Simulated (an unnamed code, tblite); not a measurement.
Forces on [Cu(CO)4]+ (CuC4O4⁺) at its PBE0-D4/def2-SVP geometry. Charge 1, multiplicity 1.

The xTB rows come from tblite.

GFN1-xTB (tblite), largest force 0.73 eV/Å:

```xyz
9
positions Å, forces eV/Å
Cu    0.000   -0.002   -0.003    0.002    0.007    0.005
C     0.807    1.828    0.009    0.223    0.512    0.008
O     1.257    2.855    0.022   -0.291   -0.666   -0.009
C    -1.203   -0.189   -1.588   -0.336   -0.052   -0.446
O    -1.877   -0.292   -2.477    0.436    0.067    0.576
C    -1.056   -0.269    1.674   -0.294   -0.077    0.469
O    -1.647   -0.418    2.614    0.383    0.098   -0.610
C     1.453   -1.371   -0.099    0.405   -0.388   -0.027
O     2.266   -2.141   -0.152   -0.526    0.499    0.034
```

GFN2-xTB (tblite), largest force 0.77 eV/Å:

```
Cu 0.000 0.000 -0.001
C 0.220 0.508 0.011
O -0.309 -0.708 -0.012
C -0.332 -0.049 -0.440
O 0.465 0.070 0.614
C -0.291 -0.074 0.465
O 0.406 0.103 -0.648
C 0.400 -0.382 -0.026
O -0.560 0.532 0.036
```

PBE0-D4/def2-TZVP (unnamed code), largest force 0.66 eV/Å:

```
Cu 0.002 0.005 0.001
C 0.212 0.490 0.013
O -0.260 -0.599 -0.013
C -0.323 -0.047 -0.429
O 0.393 0.058 0.520
C -0.281 -0.073 0.450
O 0.344 0.088 -0.549
C 0.387 -0.373 -0.025
O -0.473 0.452 0.030
```

Wall time with 9 atoms in the input: PBE0-D4/def2-TZVP single point in the unnamed code, 16 s on 4 threads, on Arm Neoverse N1. The hosts were shared with other jobs. The unnamed code was a development build.
